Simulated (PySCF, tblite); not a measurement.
Isomers of C5H13Si2 (doublet state). Calculated harmonic vibrations of the isolated species, GFN2-xTB (tblite), most abundant isotopes, no scaling. Errors from tens to a few hundred cm⁻¹ against measured bands are possible. Modes of hydrogen on silicon can be 10 to 20 % off. One conformer each. Open shells enter through the occupations alone, without spin polarisation, and single modes of such species can be off by tens of per cent.

Electronic energies: B3LYP/pcH-1 single points on the GFN2-xTB geometries (PySCF, gas phase).

```json
{"SMILES": "C=CC[C]([SiH3])C[SiH3]", "electronic energy, lowest = 0 (kcal/mol)": "7.6"}
{"SMILES": "CCC/C([SiH3])=C\\[SiH2]", "electronic energy, lowest = 0 (kcal/mol)": "0.0"}
{"SMILES": "C=CC[C@H]([SiH2])C[SiH3]", "electronic energy, lowest = 0 (kcal/mol)": "6.6"}
```

**Question.** How do GFN2-xTB zero-point energies change the relative energies?

**Answer.** 
```tsv
SMILES	ZPE (kcal/mol)	of it from modes above 1550 cm⁻¹	electronic (kcal/mol)	with ZPE, lowest = 0 (kcal/mol)	lowest mode (cm⁻¹)	rings
CCC/C([SiH3])=C\[SiH2]	96.6	50.4	0.0	0.0	49	0
C=CC[C@H]([SiH2])C[SiH3]	96.4	52.7	6.6	6.4	57	0
C=CC[C]([SiH3])C[SiH3]	93.7	51.7	7.6	4.7	38	0
```

The zero-point energies span 2.9 kcal/mol, from `C=CC[C]([SiH3])C[SiH3]` to `CCC/C([SiH3])=C\[SiH2]`. The lowest isomer stays, but the order above it changes.

**Question.** And how do the electronic energies of GFN2-xTB itself compare?

**Answer.** `CCC/C([SiH3])=C\[SiH2]` 0.0; `C=CC[C@H]([SiH2])C[SiH3]` 12.4; `C=CC[C]([SiH3])C[SiH3]` 10.2 kcal/mol, lowest = 0. Against the energies above, taken from the same isomer `CCC/C([SiH3])=C\[SiH2]`, the largest difference is 5.8 kcal/mol.

**Question.** What do entropy and thermal enthalpy add at 298.15 K and 1 bar (rigid rotor, harmonic oscillator, one conformer each)?

**Answer.** 
| SMILES | point group | symmetry number | S (cal/(mol K)) | H − H(0) (kcal/mol) | ZPE + H − H(0) − TS (kcal/mol) |
| --- | --- | --- | --- | --- | --- |
| CCC/C([SiH3])=C\[SiH2] | C1 | 1 | 107.2 | 7.91 | 72.5 |
| C=CC[C@H]([SiH2])C[SiH3] | C1 | 1 | 104.8 | 7.61 | 72.8 |
| C=CC[C]([SiH3])C[SiH3] | C1 | 1 | 107.9 | 7.86 | 69.4 |

S holds R ln(2S + 1) for the spin.

Wall times with 20 atoms in the input: PySCF (3 runs), 2.3 to 4.5 min each. They ran on one thread of various Arm Neoverse and Intel Xeon processors. Each time covers all that its run computed. The hosts were shared, so the times are rough.
